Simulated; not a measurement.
The numbers below are computed, except where a source is named.
Question: All-electron atom: the thorium ion Th60+ in [Ar] 3d10 4s2 (the NIST ground configuration). Level of theory: Dirac Kohn-Sham, PBE, spin-unpolarised, spherical densities, point nucleus (a radial shooting solver on a logarithmic mesh with Libxc functionals). Some entries of the table are withheld. Estimate them.

orbital,occ.,eigenvalue (hartree),<r> (bohr),r(max) (bohr)
1s1/2,2,-4170.569,0.01408,0.008434
2s1/2,2,-879.5905,0.05828,0.05010
2p1/2,2,-852.9240,0.04733,0.03596
2p3/2,4,-726.0263,0.05723,0.04461
3s1/2,2,-312.2424,0.1492,0.1400
3p1/2,2,-300.5668,(1),0.1296
3p3/2,4,-270.1624,(2),0.1462
3d3/2,4,-252.3066,(3),0.1123
3d5/2,6,-245.9500,(4),0.1167
4s1/2,2,-154.9165,0.2941,0.2931

Answer: 
(1) 3p1/2 <r> (bohr): 0.1400
(2) 3p3/2 <r> (bohr): 0.1566
(3) 3d3/2 <r> (bohr): 0.1348
(4) 3d5/2 <r> (bohr): 0.1397

Run time: the run behind this took 0.07 s on one thread (processor not recorded).
